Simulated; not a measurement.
Reactions of C3H5FSe, SMILES `CC(F)C=[Se]`.

Isolated molecules relaxed with PBE0-D4/def2-TZVP; ΔE leaves out vibrations. CCSD(T)/CBS adds triple-zeta CCSD(T) − MP2 to the extrapolated MP2 energy (def2 sets, frozen cores). DFT in def2-TZVPP. Elements past krypton have def2 core potentials. For Br, I, Se, Te outer-core shells are correlated without core-valence functions, which leaves a few kJ/mol of doubt a bond. Scalar relativity is left out up to krypton. Each species was taken in one conformer, which may not be the lowest.

```tsv
reaction	PBE-D4 (kcal/mol)	CCSD/CBS(def2) (kcal/mol)	ωB97M-V (kcal/mol)	CCSD(T)/CBS(def2) (kcal/mol)
`CC(F)C=[Se]` + `CBN` → `CBNC=[Se]` + `CCF`	-7.5	-4.8	-5.4	-4.6
`CC(F)C=[Se]` + `C=C(N)I` → `C=C(I)NC` + `FCC=[Se]`	8.3	9.6	9.3	9.6
`CC(F)C=[Se]` + `CC[TeH]` → `CC[Te]C` + `FCC=[Se]`	1.9	2.2	3.0	1.9
`CC(F)C=[Se]` + `CC=S` → `CC(=S)C(C)F` + `C=[Se]`	-0.2	-1.1	-1.3	-1.5
`CC(F)C=[Se]` + CH₃NH₂ → `CNC(C)F` + `C=[Se]`	-0.3	-0.9	-1.4	-0.9
`CC(F)C=[Se]` + HBr → `[Se]=CBr` + `CCF`	2.4	6.3	6.3	5.6
```

Largest T1 diagnostic: 0.017, for `CBNC=[Se]`.

Wall-clock times of runs on species here: CCSD(T)/def2-TZVPP single point (16 runs), 0.89 s to 4.2 min each. They ran on 2 to 4 threads of various AMD EPYC, Arm Neoverse and Intel Xeon processors (where recorded), plus one NVIDIA H100 GPU for one of the runs. Some shared hosts and GPUs; development build.
